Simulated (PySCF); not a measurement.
## Electric field gradients of `C[c-]12->[Rh+]345(<-[C-]#[O+])(<-[C-]#[O+])<-[cH]([cH]->3[cH]->41)[cH]->52`, C$_{8}$H$_{7}$O$_{2}$Rh

Bonds: Rh1-C2, Rh1-C4, Rh1-C5, Rh1-C6, Rh1-C7, Rh1-C15, Rh1-C17, C2-C3, C2-C4, C2-C7, C4-C5, C5-C6, C6-C7, C15-O16, C17-O18. C3 carries H8, H9, H10; C4 carries H11; C5 carries H12; C6 carries H13; C7 carries H14.

Calculated values (PySCF 2.14 with density-fitted X2C routines): field gradients with picture change, PBE0/pcSseg-1 (x2c-TZVPall-2c with s functions decontracted on Rh), two-component X2C with spin–orbit coupling (screened-nuclear two-electron part), no solvent, finite nuclei, PBE0-D3(BJ)/def2-SVP geometry.

Quadrupole moments (barn): 17O -0.02558.

Q: Give Vzz, the asymmetry η and eQq/h.

A: 
```
nucleus    atoms  Vzz (au)     η  eQq/h (MHz)
    17O  O16/O18     0.273  0.04        -1.64
```

Q: What do the heavy atoms' gradients become without picture change?

A: 
```csv
atoms,with picture change,without
Rh1,-1.952,-1.744
```

Vzz in au. Without picture change the untransformed operator acts on decoupled orbitals, whose amplitude near the nucleus is too large, though p and d parts of opposite sign can make the total fall.

Timing: the PySCF run behind this (18 atoms in its input) took 11 min on one thread of Arm Neoverse V1, with a peak memory of 2.2 GiB. The host was shared, so the time is rough.
